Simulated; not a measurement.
Ideal-gas functions of ClH₄NSSi, SMILES `N[SiH](S)Cl` at 800 K and 1 bar, from a frequency run at PBE0-D4/def2-TZVP.

Molar mass 113.64 g/mol, point group C1 (symmetry number 1), electronic degeneracy 1, moments of inertia 116.944, 208.457, 299.803 u Å². Harmonic wavenumbers (cm⁻¹, unscaled): 164, 196, 218, 263, 317, 401, 487, 553, 708, 757, 833, 901, 920, 1576, 2262, 2721, 3605, 3704.

Use S(trans) = R[1.5 ln M + 2.5 ln T − 1.1517]; rotational temperatures θ = 24.2544 K / I; S(rot) = R[ln(√π/σ · √(T³/θAθBθC)) + 1.5]; for each mode x = 1.438777 ν̃/T, S = R[x/(eˣ − 1) − ln(1 − e⁻ˣ)] and H = RT x/(eˣ − 1); 1 cm⁻¹ = 0.0119627 kJ/mol; R = 8.31446 J/(mol·K).

By hand: the entropy, in J/(mol·K).

Translation 188.4. Rotation: θ = 0.2074, 0.1164, 0.0809 K, giving 126.5. Vibration, mode by mode: 18.50, 17.03, 16.15, 14.62, 13.10, 11.21, 9.68, 8.69, 6.85, 6.36, 5.69, 5.16, 5.02, 1.97, 0.73, 0.37, 0.10, 0.08, in all 141.3. Electronic 0.0. Sum 456.2 J/(mol·K).

By hand: H − E and G − E in kJ/mol, counted from the electronic energy.

Zero-point energy ½ × 20586 × 0.0119627 = 123.1; thermal vibration 56.0; translation, rotation and pV give 4 RT = 26.6. H − E = 205.7 kJ/mol, and G − E = 205.7 − 800 × 456.2/1000 = -159.3 kJ/mol.

Vibration gives 31 % of the entropy. The sum counts one conformer and one mirror image; others add a mixing term.

Wall times of runs on this molecule (8 atoms): PBE0-D4/def2-TZVP relaxation, 39 s; PBE0-D4/def2-TZVP vibrational analysis, 2 min. They ran on 2 threads of Arm Neoverse V2. The hosts were shared, so the times are rough. The program was a development build.
